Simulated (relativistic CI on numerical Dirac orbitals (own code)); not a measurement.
# Sensitivity of the levels of Bh³²⁺ to α and to the nuclear radius

Calculated at this level of theory: Dirac-Coulomb-Breit CI, orbitals from a KLI potential per configuration, derivatives by finite differences, unscaled Slater integrals, QED left out (own radial code, finite nucleus).

CI space (outside the closed core [Kr] 4d10 4f14): 5s2 5p6 5d7, 5s2 5p6 5d6 5f, 5s2 5p5 5d8, 5s2 5p4 5d9, 5s2 5p6 5d6 6s, 5s 5p6 5d8, 5s2 5p6 5d5 6s2, 5p6 5d9. Levels of other configurations are missing.

With x = (α/α₀)² − 1 an excitation energy changes as ω = ω₀ + qx; K = 2q/ω₀ is the relative enhancement. Terms are leading LS components, so labels can repeat. The field-shift factor is F = δν/δ⟨r²⟩ for the transition from the lowest level.

Lowest level 5s2 5p6 5d7 4F_9/2.

| Level | ω₀ (cm⁻¹) | q (cm⁻¹) | F (GHz/fm²) |
| --- | --- | --- | --- |
| 5s2 5p6 5d7 2P_3/2 | 27415 | 630.3 | -0.75 |
| 5s2 5p6 5d7 2D_5/2 | 45943 | 3978 | 2.91 |
| 5s2 5p6 5d7 4F_7/2 | 217936 | 231700 | 64.5 |
| 5s2 5p6 5d7 4F_9/2 | 237060 | 229100 | 64.7 |
| 5s2 5p6 5d7 4P_3/2 | 239983 | 231800 | 67.6 |
| 5s2 5p6 5d7 4P_5/2 | 246363 | 233900 | 68.3 |
| 5s2 5p6 5d7 2P_1/2 | 248748 | 231900 | 62.6 |
| 5s2 5p6 5d7 2H_11/2 | 260347 | 229400 | 67 |
| 5s2 5p6 5d7 2F_7/2 | 273977 | 232700 | 69.1 |
| 5s2 5p6 5d7 2F_5/2 | 281699 | 228000 | 70.3 |
| 5s2 5p6 5d7 2D_3/2 | 324930 | 231900 | 72 |
| 5s2 5p6 5d7 4F_5/2 | 454359 | 461600 | 129 |
| 5s2 5p6 5d7 4P_3/2 | 463328 | 463500 | 128 |
| 5s2 5p6 5d7 4P_1/2 | 477660 | 464300 | 127 |
| 5s2 5p6 5d7 2H_9/2 | 480900 | 461300 | 132 |
| 5s2 5p6 5d7 2G_7/2 | 485685 | 459100 | 131 |
| 5s2 5p6 5d7 2D_5/2 | 543960 | 462900 | 133 |
| 5s2 5p6 5d7 2D_3/2 | 707717 | 695100 | 192 |
| 5s2 5p5 5d8 4G°_11/2 | 1423811 | 299700 | 223 |
| 5s2 5p5 5d8 4F°_9/2 | 1426701 | 175500 | 206 |
| 5s2 5p5 5d8 2D°_5/2 | 1433485 | 271500 | 219 |
| 5s2 5p6 5d6 5f 2F°_7/2 | 1442123 | 84170 | 195 |
| 5s2 5p5 5d8 2P°_1/2 | 1442593 | 217600 | 211 |

At this charge energies of transitions that change n are usually good to better than 1 %, and those within a shell (Δn = 0) to a few per cent. Terms inside the open d or f shell come out 10 to 20 % too wide with unscaled integrals.

(1) Which transition from the lowest level has the largest |K|?

Results:

(1) 5s2 5p6 5d7 4F_7/2 at 217936 cm⁻¹, K = 2.13.
